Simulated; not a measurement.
Cost and result up the ladder for Ru(C5H4Me)(CO)2(SiCl3) (C8H7Cl3O2RuSi) (22 atoms). The state is a singlet with charge 0. Geometry: PBE0-D4/def2-SVP.

```xyz
22

Ru   -0.6579   -0.1404    0.0240
C     1.2119    0.9655   -0.6711
C     1.5975    1.2737   -2.0794
C     0.4851    1.8042    0.2156
C     0.4060    1.1623    1.4976
C     1.1076   -0.0725    1.4077
C     1.5777   -0.2142    0.0707
H     1.6484    0.3624   -2.6907
H     2.5919    1.7476   -2.1035
H     0.8831    1.9639   -2.5480
H     0.0639    2.7769   -0.0370
H    -0.0712    1.5604    2.3917
H     1.2500   -0.7895    2.2158
H     2.1572   -1.0530   -0.3134
C    -1.0315   -1.1011   -1.5311
O    -1.2087   -1.6786   -2.5043
C    -2.4090    0.4978    0.1369
O    -3.4655    0.9319    0.2161
Si   -1.3710   -2.0004    1.2288
Cl    0.0293   -3.5480    1.2023
Cl   -1.6406   -1.5758    3.2545
Cl   -3.1541   -2.8732    0.6166
```

The program on 4 threads of Arm Neoverse V2 on a shared host. Times are rough, and most runs start from the orbitals of an earlier one. PBE0-D4/def2-SVP serves as the yardstick here, not as an exact answer. Binding counts from free atoms at the same level (Ru quintet, C triplet, H doublet, O triplet, Si triplet, Cl doublet; other spins of the atoms weren't run), without zero-point energy or a counterpoise term.

In the def2 sets Ru takes a core potential; there is no spin–orbit coupling. Correlated methods freeze 30 core orbitals; core or outer-core shells of Ru are correlated, in sets that lack core-valence functions.

Correlated methods converge slowly with the basis, most of all in double-zeta sets.

```csv
level,functions,wall time
PBE-D4/def2-SVP (with forces),278,12 s
PBE0-D4/def2-SVP,278,14 s
MP2/def2-SVP,278,20 s
r2SCAN-D4/def2-SVP,278,23 s
```

Question: Estimate what each level gives for the binding energy per atom (eV).

Answer: 
```tsv
level	binding energy per atom (eV)	difference from PBE0-D4/def2-SVP (eV)	remarks
PBE-D4/def2-SVP (with forces)	5.11	0.17	–
PBE0-D4/def2-SVP	4.94	0.00	–
MP2/def2-SVP	4.86	-0.08	test for broken spin undecided
r2SCAN-D4/def2-SVP	4.94	0.00	–
```
